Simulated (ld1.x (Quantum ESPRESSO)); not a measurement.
**Pseudopotential generation for erbium: ultrasoft, PBE, scalar-relativistic.**

Input for ld1.x (Quantum ESPRESSO) 7.5:

```
&input
   title='Er', zed=68., rel=1, dft='PBE', iswitch=3,
   config='[Xe] 4f12 5d0 6s2 6p0',
   nld=4, rlderiv=2.70, eminld=-6.0, emaxld=5.0, deld=0.02
 /
 &inputp
   pseudotype=3, tm=.true., lloc=-2, rcloc=1.30,
   nlcc=.true., rcore=1.35,
   which_augfun='PSQ', rmatch_augfun_nc=.true.,
   file_pseudopw='Er.UPF', file_wfcaegen='ae.wfc', file_wfcncgen='nc.wfc', file_beta='beta', file_chi='chi', file_wfcusgen='us.wfc'
 /
8
5S  1  0   2.00   0.00  1.60  1.70  0.0
6S  2  0   2.00   0.00  1.60  1.70  0.0
5P  2  1   6.00   0.00  2.20  2.35  0.0
6P  3  1   0.00   0.00  2.20  2.35  0.0
5D  3  2   0.00   0.00  1.90  2.50  0.0
5D  3  2   0.00   0.55  1.90  2.50  0.0
4F  4  3  12.00   0.00  0.95  1.30  0.0
4F  4  3   0.00   2.10  0.95  1.30  0.0
 &test
   configts(1)='4f12 5s2 5p6 5d0 6s2 6p0'
 /
```

Command:

```bash
ld1.x < Er.in > Er.out
```

Resulting log (shortened: banner, matrices, multipoles, cross overlaps and the repeated all-electron block are left out):

```
Program LD1 v.7.5
     --------------------------- All-electron run ----------------------------

     Er
     scalar relativistic calculation

     atomic number is 68.00
     dft =PBE   lsd =0 sic =0 latt =0  beta=0.20 tr2=1.0E-14
     Exchange-correlation= PBE
                           (   1   4   3   4   0   0   0)
     mesh =1267 r(mesh) = 100.03222 a.u. xmin = -7.00 dx = 0.01250
     1 Ry =  13.60569312 eV, c = 137.03599908

     n l     nl                  e(Ry)          e(Ha)          e(eV)
     1 0     1S 1( 2.00)     -4217.1390     -2108.5695    -57377.0984
     2 0     2S 1( 2.00)      -708.4555      -354.2277     -9639.0275
     2 1     2P 1( 6.00)      -626.5417      -313.2708     -8524.5339
     3 0     3S 1( 2.00)      -158.7371       -79.3686     -2159.7284
     3 1     3P 1( 6.00)      -133.8243       -66.9122     -1820.7729
     4 0     4S 1( 2.00)       -31.3107       -15.6554      -426.0042
     4 1     4P 1( 6.00)       -23.1195       -11.5597      -314.5563
     3 2     3D 1(10.00)      -102.6649       -51.3324     -1396.8267
     5 0     5S 1( 2.00)        -3.8116        -1.9058       -51.8596
     5 1     5P 1( 6.00)        -1.9391        -0.9695       -26.3823
     4 2     4D 1(10.00)       -12.1529        -6.0764      -165.3484
     4 3     4F 1(12.00)        -0.2304        -0.1152        -3.1351
     5 2     5D 1( 0.00)        -0.0672        -0.0336        -0.9139
     6 0     6S 1( 2.00)        -0.2816        -0.1408        -3.8307
     6 1     6P 1( 0.00)        -0.0833        -0.0416        -1.1331

     final scf error:  7.5E-15 reached in  36 iterations

     Etot =  -26172.745710 Ry,  -13086.372855 Ha, -356098.346315 eV

     Ekin =   28379.594836 Ry,   14189.797418 Ha,  386124.058287 eV
     Encl =  -64237.700355 Ry,  -32118.850178 Ha, -873998.437961 eV
     Eh   =   10240.621545 Ry,    5120.310772 Ha,  139330.754124 eV
     Exc  =    -555.261735 Ry,    -277.630867 Ha,   -7554.720765 eV

     normalization and overlap integrals

     s(1S/1S) =  1.000000  <r> =   0.0204  <r2> =    0.0006  r(max) =   0.0128
     s(2S/2S) =  1.000000  <r> =   0.0865  <r2> =    0.0088  r(max) =   0.0728
     s(2P/2P) =  1.000000  <r> =   0.0767  <r2> =    0.0072  r(max) =   0.0596
     s(3S/3S) =  1.000000  <r> =   0.2253  <r2> =    0.0580  r(max) =   0.2081
     s(3P/3P) =  1.000000  <r> =   0.2245  <r2> =    0.0584  r(max) =   0.2030
     s(4S/4S) =  1.000000  <r> =   0.5081  <r2> =    0.2915  r(max) =   0.4750
     s(4P/4P) =  1.000000  <r> =   0.5390  <r2> =    0.3307  r(max) =   0.4931
     s(3D/3D) =  1.000000  <r> =   0.2038  <r2> =    0.0487  r(max) =   0.1662
     s(5S/5S) =  1.000000  <r> =   1.2532  <r2> =    1.7706  r(max) =   1.1113
     s(5P/5P) =  1.000000  <r> =   1.4970  <r2> =    2.5602  r(max) =   1.2751
     s(4D/4D) =  1.000000  <r> =   0.5837  <r2> =    0.3958  r(max) =   0.5120
     s(4F/4F) =  1.000000  <r> =   0.8327  <r2> =    0.9773  r(max) =   0.5120
     s(5D/5D) =  1.000000  <r> =   3.6848  <r2> =   17.9426  r(max) =   2.1022
     s(6S/6S) =  1.000000  <r> =   4.0183  <r2> =   18.4506  r(max) =   3.3804
     s(6P/6P) =  1.000000  <r> =   5.8984  <r2> =   40.3831  r(max) =   4.7374

     ------------------------ End of All-electron run ------------------------

     --------------------- Generating US pseudopotential ---------------------

      Generating local potential from pseudized AE potential:
      Matching radius rcloc =   1.3000
      Enforcing V''(0)=0 (lloc=-2)

      Local pseudo, rcloc= 1.291 Estimated cut-off energy=    18.99 Ry

      Computing core charge for nlcc:

       r > 1.36 : true rho core
       r < 1.36 : rho core = a sin(br)/r    a=   0.95  b=   2.10

      Integrated core pseudo-charge :   0.70
      Wfc-us  5S rcutus= 1.700  Estimated cut-off energy=    18.16 Ry
      Wfc-us  6S rcutus= 1.700  Estimated cut-off energy=    33.33 Ry
      Wfc-us  5P rcutus= 2.353  Estimated cut-off energy=    15.35 Ry
      Wfc-us  6P rcutus= 2.353  Estimated cut-off energy=    28.24 Ry
      Wfc-us  5D rcutus= 2.473  Estimated cut-off energy=    18.27 Ry
      Wfc-us  5D rcutus= 2.473  Estimated cut-off energy=    20.36 Ry
      Wfc-us  4F rcutus= 1.291  Estimated cut-off energy=    95.31 Ry
      Wfc-us  4F rcutus= 1.291  Estimated cut-off energy=   158.83 Ry

     Q pseudized with Bessel functions
     Expected ecutrho=     663.4618 due to l1=  2   l2=  3

     ------------------- End of pseudopotential generation -------------------

     Computing logarithmic derivative in   2.71628
     Computing logarithmic derivative in   2.71628
     Computing the partial wave expansion
     R is outside the sphere for l=    0 j= 0.00
     R is outside the sphere for l=    0 j= 0.00
     R is outside the sphere for l=    1 j= 0.00
     R is outside the sphere for l=    1 j= 0.00
     R is outside the sphere for l=    2 j= 0.00
     R is outside the sphere for l=    2 j= 0.00
     R is outside the sphere for l=    3 j= 0.00
     R is outside the sphere for l=    3 j= 0.00

     ---------------------- Testing the pseudopotential ----------------------

     Er
     scalar relativistic calculation

     atomic number is 68.00   valence charge is 22.00
     dft =PBE   lsd =0 sic =0 latt =0  beta=0.20 tr2=1.0E-14
     mesh =1267 r(mesh) = 100.03222 xmin = -7.00 dx = 0.01250

     n l     nl             e AE (Ry)        e PS (Ry)    De AE-PS (Ry)
     4 3     4F   1(12.00)       -0.23043       -0.23038       -0.00004
     1 0     5S   1( 2.00)       -3.81161       -3.81157       -0.00004
     2 1     5P   1( 6.00)       -1.93906       -1.93903       -0.00003
     3 2     5D   1( 0.00)       -0.06717       -0.06716       -0.00001
     2 0     6S   1( 2.00)       -0.28155       -0.28154       -0.00001
     3 1     6P   1( 0.00)       -0.08328       -0.08328       -0.00000

     eps = 3.1E-15  iter = 13

     Etot =  -26172.745710 Ry,  -13086.372855 Ha, -356098.346315 eV
     Etotps =  -388.352999 Ry,    -194.176500 Ha,   -5283.811731 eV

     Ekin =      96.514965 Ry,      48.257483 Ha,    1313.152997 eV
     Encl =    -902.910872 Ry,    -451.455436 Ha,  -12284.728236 eV
     Ehrt =     375.782837 Ry,     187.891419 Ha,    5112.785962 eV
     Ecxc =     -38.278558 Ry,     -19.139279 Ha,    -520.806315 eV
     (Ecc =      -0.520067 Ry,      -0.260033 Ha,      -7.075866 eV)
     Epseu=      80.538628 Ry,      40.269314 Ha,    1095.783862 eV

     ---------------------- End of pseudopotential test ----------------------
```

The ghost test of this file was not conclusive. Its overlap operator is not positive definite in a basis up to 400 Ry (lowest eigenvalue p -0.09), so the file is unfit for use: the generalised eigenproblem breaks down once the basis is large enough, and its test numbers describe a broken file.

Generation and configuration tests took about 3 s on one core of a shared server CPU.

Transferability test of the new file with ld1.x, input:

```
&input
   title='Er', zed=68., rel=1, dft='PBE', iswitch=2,
   config='[Xe] 4f12 5d0 6s2 6p0'
 /
 &test
   file_pseudo='Er.UPF', nconf=8,
   configts(1)='4f12 5s2 5p6 5d0 6s2 6p0',
   configts(2)='4f12 5s2 5p6 5d0 6s1 6p0',
   configts(3)='4f12 5s2 5p6 5d0 6s0 6p0',
   configts(4)='4f11 5s2 5p6 5d0 6s0 6p0',
   configts(5)='4f11 5s2 5p6 5d1 6s1 6p0',
   configts(6)='4f11 5s2 5p6 5d0 6s2 6p0',
   configts(7)='4f12 5s1 5p6 5d0 6s2 6p0',
   configts(8)='4f12 5s2 5p6 5d0 6s0 6p2'
 /
```

```bash
ld1.x < Er.test.in > Er.test.out
```

Pseudopotential blocks of its output, shortened (energy terms left out):

```
     ---------------------- Testing the pseudopotential ----------------------

     n l     nl             e AE (Ry)        e PS (Ry)    De AE-PS (Ry)
     4 3     4F   1(12.00)       -0.23043       -0.23038       -0.00004
     1 0     5S   1( 2.00)       -3.81161       -3.81157       -0.00004
     2 1     5P   1( 6.00)       -1.93906       -1.93903       -0.00003
     3 2     5D   1( 0.00)       -0.06717       -0.06716       -0.00001
     2 0     6S   1( 2.00)       -0.28155       -0.28154       -0.00001
     3 1     6P   1( 0.00)       -0.08328       -0.08328       -0.00000

     eps = 2.8E-15  iter = 13

     Etot =  -26172.745710 Ry,  -13086.372855 Ha, -356098.346315 eV
     Etotps =  -388.352999 Ry,    -194.176500 Ha,   -5283.811730 eV

     ---------------------- End of pseudopotential test ----------------------

          ---------------------- Testing the pseudopotential ----------------------

     n l     nl             e AE (Ry)        e PS (Ry)    De AE-PS (Ry)
     4 3     4F   1(12.00)       -0.71428       -0.71762        0.00335
     1 0     5S   1( 2.00)       -4.30073       -4.30025       -0.00047
     2 1     5P   1( 6.00)       -2.42710       -2.42600       -0.00109
     3 2     5D   1( 0.00)       -0.48993       -0.48892       -0.00101
     2 0     6S   1( 1.00)       -0.66574       -0.66538       -0.00036
     3 1     6P   1( 0.00)       -0.40271       -0.40261       -0.00010

     eps = 2.2E-15  iter = 12

     Etot =  -26172.276656 Ry,  -13086.138328 Ha, -356091.964506 eV
     Etotps =  -387.883896 Ry,    -193.941948 Ha,   -5277.429262 eV
     dEtot_ae =       0.469054 Ry
     dEtot_ps =       0.469103 Ry,   Delta E=      -0.000048 Ry

     ---------------------- End of pseudopotential test ----------------------

          ---------------------- Testing the pseudopotential ----------------------

     n l     nl             e AE (Ry)        e PS (Ry)    De AE-PS (Ry)
     4 3     4F   1(12.00)       -1.28158       -1.29328        0.01170  !
     1 0     5S   1( 2.00)       -4.87461       -4.87541        0.00080
     2 1     5P   1( 6.00)       -2.99670       -2.99560       -0.00109
     3 2     5D   1( 0.00)       -0.99065       -0.98832       -0.00233
     2 0     6S   1( 0.00)       -1.09388       -1.09264       -0.00124
     3 1     6P   1( 0.00)       -0.75666       -0.75572       -0.00094

     eps = 5.5E-15  iter = 15

     Etot =  -26171.398004 Ry,  -13085.699002 Ha, -356080.009848 eV
     Etotps =  -387.005560 Ry,    -193.502780 Ha,   -5265.478890 eV
     dEtot_ae =       1.347706 Ry
     dEtot_ps =       1.347439 Ry,   Delta E=       0.000267 Ry

     ---------------------- End of pseudopotential test ----------------------
```

The test run then stopped with an error in chargeps: “negative rho”.
